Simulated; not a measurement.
Results at the PBE0-D4/def2-TZVP geometry: size of the dipole moment (B3LYP/def2-TZVPP) 1.13 D; LUMO energy (PBE0/def2-TZVPP) -2.06 eV; HOMO energy (ωB97M-V/def2-TZVPP) -9.50 eV.

Each molecule was computed in one conformer, which needn't be the lowest.

Problem. Which molecule gave them?
A. `F[CH]([SiH3])[AlH][SiH3]`
B. `C[BH][SnH2][GaH2]`
C. `BC=C1CC1`
D. `O[CH2][Ga]([F])[Cl]`

Solution. A. The others give `O[CH2][Ga]([F])[Cl]`: 2.39, -1.15, -10.23; `C[BH][SnH2][GaH2]`: 1.39, -2.30, -8.82; `BC=C1CC1`: 2.10, -1.89, -10.17.

B3LYP here is the variant with VWN-RPA as its local correlation; programs differ in this.

Wall times of runs on species here: PBE0-D4/def2-TZVP vibrational analysis (2 runs), 3.1 to 4.5 min each. They ran on 2 to 4 threads of AMD EPYC 7R13 or Intel Xeon at 2.5 GHz, plus one NVIDIA H100 GPU for one of the runs. Shared hosts and GPUs; development build.
